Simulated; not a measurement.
The cluster Si₃N₅⁻. The state is a singlet with charge -1. Geometry PBE0-D4/def2-SVPD; atoms count from 1.

| atom | x (Å) | y (Å) | z (Å) |
| --- | --- | --- | --- |
| Si1 | 1.606 | -0.527 | 1.985 |
| Si2 | 0.245 | -0.148 | -0.025 |
| Si3 | -2.909 | -0.272 | -0.539 |
| N4 | 1.528 | 0.661 | -0.941 |
| N5 | 2.622 | 0.442 | -0.334 |
| N6 | 2.678 | 0.328 | 0.955 |
| N7 | -1.313 | 0.065 | -0.475 |
| N8 | -4.458 | -0.549 | -0.626 |

The restricted singlet is unstable towards broken spin symmetry in Hartree–Fock (as tested in another run); at PBE0-D4/def2-TZVPD this wasn't settled. Another isomer (singlet) lies 1.79 eV lower at PBE0-D4/def2-TZVPD; other spin states weren't run for this one.

(1) Estimate the Mulliken populations from the PBE0/def2-TZVPD orbitals of the program.

(2) And the Mayer bond orders between bonded heavy atoms (over 0.3)?

## Answers

(1) 
| atom | charge (e) |
| --- | --- |
| Si1 | -0.12 |
| Si2 | 0.28 |
| Si3 | 0.14 |
| N4 | -0.22 |
| N5 | -0.16 |
| N6 | -0.15 |
| N7 | -0.19 |
| N8 | -0.59 |
Mulliken values and Mayer orders depend strongly on the basis. With diffuse functions, as here, like atoms can get unlike values, and bond orders come out low.

(2) Si1–Si2 0.75 (2.46 Å); Si1–N6 1.50 (1.71 Å); Si2–N4 1.12 (1.77 Å); Si2–N7 1.56 (1.64 Å); Si3–N7 1.58 (1.63 Å); Si3–N8 2.65 (1.58 Å); N4–N5 1.08 (1.27 Å); N5–N6 0.89 (1.30 Å).
